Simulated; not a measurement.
Results of a calculation; reference values are marked as such.
All-electron atom: Bh30+ in [Kr] 4d10 4f14 5s2 5p(1/2: 2, 3/2: 3) 5d10 (not the ground configuration). Code: a radial shooting solver on a logarithmic mesh with Libxc functionals. Model: Dirac Kohn-Sham, BLYP, spin-unpolarised, spherical densities, finite nucleus; Fermi nuclear charge, rms radius 5.97 fm (estimated from 0.836 A^(1/3) + 0.57 fm).

Unscreened Slater integrals over Kohn-Sham orbitals (eV). Large and small components are both included.

F0(5d5/2,5d5/2): 41.066
F2(5d5/2,5d5/2): 21.711
F4(5d5/2,5d5/2): 15.033
F0(5d5/2,5d3/2): 41.671
F2(5d5/2,5d3/2): 21.979
G2(5d5/2,5d3/2): 21.842
G4(5d5/2,5d3/2): 15.131
F0(5d5/2,5p3/2): 42.347
F2(5d5/2,5p3/2): 22.405
G1(5d5/2,5p3/2): 28.392
G3(5d5/2,5p3/2): 18.133
F0(5d5/2,5p1/2): 44.588
G3(5d5/2,5p1/2): 16.162
F0(5d3/2,5d3/2): 42.319
F2(5d3/2,5d3/2): 22.334
F0(5d3/2,5p3/2): 43.035
F2(5d3/2,5p3/2): 22.832
G1(5d3/2,5p3/2): 28.957
G3(5d3/2,5p3/2): 18.542
F0(5d3/2,5p1/2): 45.456
G1(5d3/2,5p1/2): 27.368
F0(5p3/2,5p3/2): 43.818
F2(5p3/2,5p3/2): 23.490
F0(5p3/2,5p1/2): 46.402
G2(5p3/2,5p1/2): 21.971
F0(5p1/2,5p1/2): 49.862

Run time: the calculation behind this took 0.11 s of wall time on one thread (processor not recorded).
